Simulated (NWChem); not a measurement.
|  | SMILES | formula | geometry optimised at |
|---|---|---|---|
| A | C1O[SiH2][Si@H]1F | CH5FOSi2 | PBE0/def2-SVP |
| B | [Cl][AlH][Cl] | AlHCl2 | PBE-D3(BJ)/def2-SVP |
| C | N[Si](N)(N)N | SiN4H8 | B3LYP/6-31G* (spherical d) |
| D | C=C1CN[SiH2]1 | C3H7NSi | PBE0/def2-SVP |

### Question
Rank by lowest singlet excitation energy, lowest first, as NWChem gives it at B3LYP/6-31+G*, TDA. Flexible species stand in one conformer each, which need not be the lowest.

### Answer
D (4.89 eV), C (5.25 eV), A (5.69 eV), B (6.12 eV)
